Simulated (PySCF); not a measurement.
Compound: C3H12BPSi.
Cartesian coordinates in Å at the PBE0-D3(BJ)/def2-SVP level; atoms count from 1:
```
atom  x, y, z in Å
B1     3.839   -0.149    1.068
P2     2.372    0.953    1.295
Si3    0.591   -0.046    0.362
C4    -0.929    1.031    0.665
C5    -2.200    0.607   -0.074
C6    -2.699   -0.781    0.301
H7     3.713   -1.327    1.303
H8     4.923    0.320    0.823
H9     2.602    2.119    0.516
H10    0.765   -0.272   -1.108
H11    0.524   -1.373    1.044
H12   -1.101    1.060    1.756
H13   -0.651    2.060    0.380
H14   -2.994    1.346    0.129
H15   -2.022    0.652   -1.162
H16   -1.964   -1.563    0.050
H17   -3.632   -1.028   -0.228
H18   -2.898   -0.855    1.382
```

Linear response at CAM-B3LYP/def2-SVPD (PySCF, frozen core in the response, non-relativistic).

Static isotropic polarisability: 110.51 au (16.38 Å³), principal values 88.2, 100.9, 142.4 au.

Question: What is the polarisability at 1064 nm and at the sodium D line?

Answer: 111.83 au at 1064 nm (+1.2 %), 115.04 au at 589.3 nm (+4.1 %). The rise at 589.3 nm is 3.44 times that at 1064 nm; a pure ω² law gives 3.26. The lowest singlet lies at 256 nm, shorter than both wavelengths.

Question: What is the isotropic C6 coefficient between two such molecules, C6 = (3/π)∫α(iω)² dω?

Answer: 4249 au (Eh·bohr⁶) by a ten-point quadrature over imaginary frequencies, which is 2540 eV·Å⁶ or 245 J·nm⁶/mol.

Question: Which effective excitation energy ω̄ makes London's formula C6 = (3/4)α²ω̄ exact here?

Answer: ω̄ = 4·C6/(3α²) = 0.464 Eh = 12.6 eV. A one-pole form α(ω) = α/(1 − ω²/ω̄²) fitted to the 1064 nm value gives 10.7 eV. London's choice of the ionisation energy (9.11 eV, ΔSCF at the same level) gives C6 = 3070 au, 28 % too low.

Question: What molar refraction at the D line follows from R = (4π/3)·N_A·α′, with α′ the polarisability volume?

Answer: α′ = 17.05 Å³ gives R = 43.00 cm³/mol, for isolated, non-vibrating species.

Question: The lowest 10 singlets have (eV, f): 4.84, 0.101; 5.73, 0.078; 6.17, 0.014; 6.36, 0.023; 6.66, 0.078; 7.03, 0.065; 7.23, 0.016; 7.41, 0.031; 7.53, 0.048; 7.78, 0.031. What share of the static polarisability do they carry in the sum over states α = Σ f/ω²?

Answer: 9.57 au, 8.7 % of α; the largest term, 3.21 au, is that of the state at 4.84 eV. Their oscillator strengths add up to 0.48. Higher states carry the rest.

Question: What n − 1 at the D line would an ideal gas of it have at 273.15 K and 1 atm (2.6868 × 10¹⁹ cm⁻³), by n − 1 = 2π·N·α′?

Answer: 28.78 × 10⁻⁴, a formal value whether or not that pressure can be reached.

Question: How anisotropic is the static polarisability, by Δα² = ½[(α1 − α2)² + (α2 − α3)² + (α3 − α1)²]?

Answer: Δα = 49.1 au, or 0.44 of the isotropic value.

Question: What three-body coefficient follows from the one-pole estimate C9 = (3/4)·α·C6?

Answer: 352000 au. This is an estimate from the two numbers above, not a computed integral.

One conformer stands for the species.

Run time: the TDDFT CAM-B3LYP/def2-SVPD run behind this (18 atoms in its input) took 2.7 min (wall time) on one thread of Arm Neoverse V1, with a peak memory of 1.1 GiB. The host was shared, so the time is rough.
